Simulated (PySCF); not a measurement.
# Broadened absorption spectrum of C5H9NSi

Species: C5H9NSi.
SMILES: `C(/C(C=C)=C)=N\[SiH3]`

Method used: TDDFT CAM-B3LYP/def2-SVPD, vertical, gas phase, core orbitals frozen in the response (PySCF 2.14.0, density-fitted response routines). The structure is a single GFN2-xTB conformer in the gas phase; no vibrational or solvent corrections. Torsions of this conformer, `[CH2:1]=[CH:2][C:3](=[CH2:4])/[CH:5]=[N:6]/[SiH3:7]`: C1–C2–C3–C4 -177°, C2–C3–C5–N6 7°.

Computed states:

```tsv
state	E (eV)	f
S1	3.72	0.0003
S2	5.11	0.274
S3	5.71	0.0032
S4	6.20	0.156
S5	6.32	0.105
S6	6.48	0.455
S7	6.81	0.0022
S8	7.27	0.0009
```

Broadening: Gaussians 0.25 eV wide at half height, area fixed by f = 4.319×10⁻⁹ ∫ε dν̃. The cross-section is σ = 3.8235×10⁻²¹ ε cm², given in Mb (10⁻¹⁸ cm²). The width is an assumption, not a result. The curve ends short of the highest state used, and states not computed would add to its high-energy end.

Q: What does the envelope look like, and where are its maxima?

A: 
E (eV), σ (Mb) and a bar:
```
     3.34       0.00 
     3.44       0.00 
     3.53       0.03 
     3.63       0.09 
     3.72       0.12 
     3.82       0.07 
     3.91       0.02 
     4.01       0.00 
     4.10       0.00 
     4.20       0.00 
     4.29       0.00 
     4.39       0.00 
     4.48       0.00 
     4.58       0.00 
     4.67       0.02 
     4.77       0.64 
     4.86       6.82 #
     4.96      40.77 ######
     5.05      95.42 ##############
     5.15     105.67 ################
     5.24      54.25 ########
     5.34      11.14 ##
     5.44       1.00 
     5.53       0.39 
     5.63       1.04 
     5.72       1.33 
     5.82       0.86 
     5.91       1.77 
     6.01      13.56 ##
     6.10      46.54 #######
     6.20      92.57 ##############
     6.29     122.51 ##################
     6.39     175.61 ##########################
     6.48     203.42 ##############################
     6.58     125.95 ###################
     6.67      40.34 ######
```

Maxima: 334 nm (3.72 eV), ε about 31, made up of S1 (100%); 243 nm (5.11 eV), ε about 30000, made up of S2 (100%); 217 nm (5.71 eV), ε about 350, made up of S3 (100%); 192 nm (6.47 eV), ε about 54000, made up of S6 (90%) (ε in L mol⁻¹ cm⁻¹; maxima over ε = 5, shares over 10%).

Q: Coming from long wavelengths, where does ε first pass 100 L mol⁻¹ cm⁻¹?

A: At about 261 nm (4.75 eV), 1.04 eV above S1.

Q: What would ε be at 6.47 eV, the highest of these maxima, with half the width (0.125 eV)?

A: About 95700 L mol⁻¹ cm⁻¹ against 53600, a factor of about 1.8; a lone state at its own centre would give exactly 2.

Q: On this curve, what absorbance would a 10⁻⁵ mol/L sample give at 355 nm over a 1 cm path?

A: 355 nm is 3.493 eV, where ε is about 3.4 L mol⁻¹ cm⁻¹, so A = ε c l ≈ 3.4e-05 (Beer–Lambert, with the gas-phase spectrum and the assumed width).

Hardware: one thread, Arm Neoverse V1, on a shared host. Cost: 48 s of wall time.
